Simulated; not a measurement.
CH5GeNSi (`[GeH3][C]1=N[SiH2]1`). Total charge 0; spin multiplicity 1.

Cartesian coordinates in Å:
```
Ge -1.1232 -1.0242 -0.8504
C 0.2843 -0.0554 0.1015
N 1.4519 -0.4047 0.4750
Si 1.1153 1.2969 0.9454
H -1.4334 -0.2439 -2.1348
H -2.3638 -1.0413 0.0527
H -0.6513 -2.4491 -1.1690
H 0.8941 1.5679 2.3785
H 1.8260 2.3539 0.2011
```

Q: List the harmonic frequencies (cm⁻¹, unscaled) at PBE0-D4/def2-TZVP. (Best estimate.)

A: the program gave: 81, 173, 215, 329, 536, 538, 563, 606, 667, 722, 808, 871, 875, 950, 992, 1614, 2160, 2172, 2175, 2268, 2289.

Q: Is this a minimum?

A: Yes, all 21 modes are real.

Q: Give the ideal-gas thermochemistry at 298.15 K and 1 bar (rigid rotor, harmonic oscillator; point group Cs, symmetry number 1).

A: Zero-point energy 129.2 kJ/mol; H(298) − E = 148.4 kJ/mol; entropy 336.1 J/(mol·K), of which translation 169.7, rotation 112.0, vibration 54.4; G(298) − E = 48.2 kJ/mol. Modes under 100 cm⁻¹ are hindered rotations or soft bends, so the harmonic entropy is rough.

Wall times of runs on this molecule (9 atoms): PBE0-D4/def2-TZVP relaxation, 44 s; PBE0-D4/def2-TZVP vibrational analysis, 2.6 min. They ran on 4 threads (processor not recorded). The program was a development build.
